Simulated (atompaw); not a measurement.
PBE PAW (atompaw) dataset for Th (Z = 90), scalar-relativistic all-electron reference.

```
Element                 : thorium
Generator               : atompaw 4.2.0.5
Type                    : PAW
Functional              : PBE
Relativity              : scalar-relativistic
Frozen core             : [Rn]
Valence charge          : 4
Reference configuration : 5f0 6d2 7s2 7p0
Partial waves           : 7s (bound): rc 3.00 bohr; 7s channel at 0.05 Ry: rc 3.00 bohr; 7p (bound, empty): rc 3.00 bohr; 7p channel at 0.45 Ry: rc 3.00 bohr; 6d (bound): rc 3.00 bohr; 6d channel at 1 Ry: rc 3.00 bohr; 5f (bound, empty): rc 3.00 bohr; 5f channel at 3.55 Ry: rc 3.00 bohr
Local potential         : ultrasoft scheme with l = 4 at 0 Ry, radius 2.80 bohr
Core correction         : smooth core density matched at 2.95 bohr
Augmentation charge     : gaussian compensation charge, radius 2.55 bohr; PAW radius 3.00 bohr; waves and projectors: custom rrkj gramschmidtortho
```

All-electron outer shells of the reference configuration (PBE, scalar-relativistic, ld1.x):

```csv
shell,level (eV),outermost node (bohr),outermost maximum (bohr)
6s,-45.89,0.81,1.42
6p,-23.33,0.93,1.67
7s,-4.41,1.82,3.53
5f,-3.80,0.46,1.15
6d,-3.08,1.13,2.43
7p,-1.25,2.27,4.89
```

Does the generator finish with these settings?

No. atompaw 4.2.0.5 stopped with "atompaw: The overlap operator has at least one negative eigenvalue!": the overlap operator built from these waves and projectors is not positive definite.

Cost: the atompaw run behind this lasted 18 s of wall time on one thread (processor not recorded).
